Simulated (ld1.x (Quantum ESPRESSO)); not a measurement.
Results of a calculation; reference values are marked as such.
Hardness and transferability of assorted potentials

Generated with ld1.x 7.5 (TM, RRKJ, ultrasoft, PAW), atompaw 4.2 or ONCVPSP 4.0.1. The cutoff is in Ry: for ld1.x and atompaw files where the sum of valence levels is converged to 10 mRy in a Bessel basis, for ONCV files where the hardest occupied wave has 1 mHa per electron of residual kinetic energy. The error is the largest all-electron minus pseudo excitation energy over each file’s own test configurations (ionisations up to +4, promotions, holes and added fractions of an electron), all of which were solved. The labels leave out finer settings (local radius, basis sizes, second energies), which also bear on the numbers. Spin-polarised tests are not counted. The rows are a selection from randomly drawn settings: files with unsolved tests, undetermined cutoffs or missed reference levels are left out.

A true bound ghost makes a file unfit for plane-wave use even where its test errors are small: the radial tests pick states by their node count and pass the ghost by.

```tsv
element	potential	cutoff (Ry)	largest error (meV)	bound ghosts
Ca	TM, Wu–Cohen, scalar-relativistic, rc 3.45/3.95/1.75 (spd), local d, core correction no, reference 3d1 4s1 4p0	45	+339	s, p
Fe	PAW, PBEsol, scalar-relativistic, rc 1.35/1.45/1.10 (spd), local smoothed, core correction yes, reference 3s2 3p6 3d6 4s1.75 4p0.25	90	-17	none
Zr	TM semilocal, PBE, non-relativistic, rc 2.45/3.50/1.65 (spd), local p, core correction no, reference 4d2 5s1.5 5p0	30	+158	none
Ba	TM, PBEsol, scalar-relativistic, rc 3.00/4.20/4.20 (spd), local smoothed, core correction yes, reference 5d0 6s1.5 6p0	8	-33	none
Am	TM semilocal, LDA (PZ), scalar-relativistic, rc 2.65/3.50/3.25 (spd), local p, core correction yes, reference 6d1 7s2 7p0	10	-127	none
```

Problem. Fill in the row for Xe: TM semilocal, PBE, scalar-relativistic, rc 1.35/2.00/1.90 (spd), local d, core correction yes, reference 5s2 5p6.

Solution. cutoff 70 Ry, largest error -43 meV, bound ghosts: none.

Cost: 6 timed runs behind this took 0.98 to 3 s of wall time each (median 1.8 s), on one thread (processor not recorded).
